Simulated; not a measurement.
Values are calculated unless marked as measured or tabulated.
Species: Re4+. Configuration: [Kr] 4d10 4f14 5s2 5p5 5d4 (not the ground configuration). Code: a radial shooting solver on a logarithmic mesh with Libxc functionals. Model: scalar-relativistic Kohn-Sham, PBE, spin-polarised, spherical densities, finite nucleus; open shells are filled with parallel spins first (spin-orbit coupling, left out, can overturn this in heavy ions); Fermi nuclear charge, rms radius 5.3698 fm.

Unscreened Slater integrals over Kohn-Sham orbitals (cm^-1). They are taken over the spin-up orbitals.

\begin{tabular}{lr}
integral & value \\ \hline
F0(5d,5d) & 126510 \\
F2(5d,5d) & 67234 \\
F4(5d,5d) & 44997 \\
F0(5d,4f) & 160940 \\
F2(5d,4f) & 39724 \\
F4(5d,4f) & 19008 \\
G1(5d,4f) & 14848 \\
G3(5d,4f) & 13364 \\
G5(5d,4f) & 10529 \\
F0(5d,5p) & 142070 \\
F2(5d,5p) & 71660 \\
G1(5d,5p) & 86168 \\
G3(5d,5p) & 53680 \\
F0(5d,5s) & 147790 \\
G2(5d,5s) & 56585 \\
F0(4f,4f) & 348590 \\
F2(4f,4f) & 169530 \\
F4(4f,4f) & 107170 \\
F6(4f,4f) & 77330 \\
F0(4f,5p) & 204180 \\
F2(4f,5p) & 65460 \\
G2(4f,5p) & 27976 \\
G4(4f,5p) & 22866 \\
F0(4f,5s) & 228250 \\
G3(4f,5s) & 35002 \\
F0(5p,5p) & 167280 \\
F2(5p,5p) & 90711 \\
F0(5p,5s) & 177990 \\
G1(5p,5s) & 119310 \\
F0(5s,5s) & 191830 \\
\end{tabular}

Derived for the open shells (J is the average intra-shell exchange parameter used in DFT+U). 5p: J = F2/5 = 18140 cm^-1. 5d: Racah B = F2/49 - 5 F4/441 = 861.9 cm^-1, C = 35 F4/441 = 3571 cm^-1, C/B = 4.14, F4/F2 = 0.669, J = (F2 + F4)/14 = 8016 cm^-1.

Time and hardware: the run behind this took 0.3 s on one thread (processor not recorded).
